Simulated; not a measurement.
A nudged elastic band was laid between two geometries of C2H7BOSi (12 atoms, charge 0, multiplicity 1).

Theory: RKS PBE-D4/def2-mTZVP.

```json
{
 "movable images": "7",
 "climbing image": "yes",
 "spring": "5.0 eV/Å²",
 "optimiser": "quadratic models (default)",
 "start path": "through a guess of the saddle point",
 "force threshold": "0.05 eV/Å",
 "iteration limit": "60",
 "end points": "relaxed"
}
```

First end point:

```xyz
12
Properties=species:S:1:pos:R:3
C -1.480 0.773 -0.209
C -0.282 -0.094 -0.600
B 0.093 -1.253 0.409
Si 1.824 -0.233 0.524
O 0.963 0.720 -0.607
H -1.394 1.133 0.827
H -2.418 0.208 -0.307
H -1.527 1.654 -0.866
H -0.449 -0.482 -1.627
H -0.555 -2.198 0.756
H 2.205 0.529 1.766
H 3.097 -0.813 -0.032
```

Last end point:

```xyz
12
Properties=species:S:1:pos:R:3
C -1.693 0.642 -0.354
C -0.472 -0.083 0.058
B 0.008 -1.302 0.672
Si 1.807 -0.579 0.469
O 0.797 0.848 -0.188
H -1.824 1.597 0.183
H -2.559 0.002 -0.127
H -1.725 0.860 -1.439
H 0.911 0.993 -1.154
H -0.589 -2.246 1.093
H 2.682 0.056 1.514
H 2.733 -0.845 -0.692
```

Task: What changes between the two ends?

Result: Bonds broken: C2–H9. Bonds formed: O5–H9.

Task: What energy profile does the band end with?

Result: The forces met the threshold. The highest image is number 4 of 0 to 8, 41.9 kcal/mol above the first end and 24.2 kcal/mol above the last; the last end lies 17.7 kcal/mol above the first. A vibrational analysis at the climbing image gives one clearly imaginary mode, 1467i cm⁻¹: a first-order saddle point. The orbitals stay closed-shell, which can raise the energy where a bond breaks towards radicals; this wasn't checked here.

| image | path coordinate (Å) | energy (kcal/mol) | C2–H9 (Å) | O5–H9 (Å) |
| --- | --- | --- | --- | --- |
| 0 | 0.00 | 0.0 | 1.11 | 2.12 |
| 1 | 0.45 | 0.2 | 1.12 | 2.12 |
| 2 | 0.91 | 1.9 | 1.12 | 2.06 |
| 3 | 1.36 | 19.4 | 1.12 | 1.71 |
| 4 | 1.82 | 41.9 | 1.30 | 1.24 |
| 5 | 2.36 | 25.6 | 1.85 | 0.98 |
| 6 | 2.91 | 19.7 | 2.07 | 0.98 |
| 7 | 3.46 | 18.2 | 2.12 | 0.98 |
| 8 | 4.00 | 17.7 | 2.13 | 0.98 |

Task: What is the geometry of the highest image?

Result: 
```xyz
12
Properties=species:S:1:pos:R:3
C -1.623 0.798 -0.221
C -0.458 -0.114 -0.185
B 0.087 -1.340 0.429
Si 1.847 -0.417 0.365
O 0.962 0.765 -0.628
H -1.566 1.546 0.586
H -2.527 0.192 -0.049
H -1.739 1.330 -1.177
H 0.288 -0.066 -1.252
H -0.503 -2.294 0.839
H 2.165 0.341 1.618
H 3.144 -0.796 -0.289
```

Task: What are the harmonic wavenumbers there?

Result: 1467i, 149, 183, 275, 321, 389, 427, 495, 610, 640, 706, 713, 769, 845, 905, 934, 982, 1030, 1109, 1356, 1392, 1431, 1460, 2056, 2134, 2157, 2625, 2956, 3015, 3032 cm⁻¹.

The band took 13 iterations and roughly 13 core-minutes.

The run took 6.9 min on 2 threads of Arm Neoverse N1, on a shared host, peak memory 0.17 GiB.
